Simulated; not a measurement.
Reactions of `C=[C]([GaH2])[SnH3]`.

Isolated molecules relaxed with PBE0-D4/def2-TZVP; ΔE leaves out vibrations. CCSD(T)/CBS is the MP2 limit (def2-TZVPP, def2-QZVPP) plus CCSD(T) − MP2 in def2-TZVPP, frozen cores. This one scheme is used for every species. Functionals use def2-TZVPP. def2 core potentials past Kr. For Ga, Se, Sn outer-core shells are correlated without core-valence functions, which leaves a few kJ/mol of doubt a bond. Scalar relativity is left out up to krypton. Each species was taken in one conformer, which may not be the lowest. Close contacts that the SMILES don't draw, and that count in the energies: Ga···O 2.10 Å in `[CH3][Al]([OH])[Se][GaH2]`.

```tsv
reaction	CCSD/CBS(def2) (kJ/mol)	r2SCAN-D4 (kJ/mol)	CCSD(T)/CBS(def2) (kJ/mol)
`C=[C]([GaH2])[SnH3]` + H₂ → `C=[CH][GaH2]` + `[SnH4]`	-33	-35	-25
`C=[C]([GaH2])[SnH3]` + `[SnH4]` → `[SnH3][SnH3]` + `C=[CH][GaH2]`	-86	-84	-83
`C=[C]([GaH2])[SnH3]` + `[NH2][Ga]([F])[F]` → `[F][Ga]([F])[NH][GaH2]` + `C=[CH][SnH3]`	-60	-61	-59
`C=[C]([GaH2])[SnH3]` + `[CH3][Al]([OH])[SeH]` → `[CH3][Al]([OH])[Se][GaH2]` + `C=[CH][SnH3]`	-147	-154	-147
`C=[C]([GaH2])[SnH3]` + `BC=C` → `B[C](=C)[SnH3]` + `C=[CH][GaH2]`	6	6	7
`C=[C]([GaH2])[SnH3]` + H₂ → `C=[CH][SnH3]` + `[GaH3]`	-12	-12	-5
`C=[C]([GaH2])[SnH3]` + HCl → `[Cl][SnH3]` + `C=[CH][GaH2]`	-105	-109	-100
`C=[C]([GaH2])[SnH3]` + `NB(O)[SeH]` → `O[B]([SeH])[SnH3]` + `C=[C](N)[GaH2]`	132	114	129
```

Largest T1 diagnostic: 0.014, for `[F][Ga]([F])[NH][GaH2]`.

Wall times of runs on species here (2 to 11 atoms): PBE0-D4/def2-TZVPP single point (18 runs), 0.05 to 7.5 s each on 2 to 4 threads, plus one NVIDIA H100 GPU for one of the runs; PBE0-D4/def2-TZVP vibrational analysis (17 runs), 0.15 s to 3.2 min each on 2 to 4 threads, plus one NVIDIA H100 GPU for 2 of the runs. They ran on various AMD EPYC, Arm Neoverse and Intel Xeon processors (where recorded). Some hosts and some GPUs were shared with other jobs. The program was a development build.
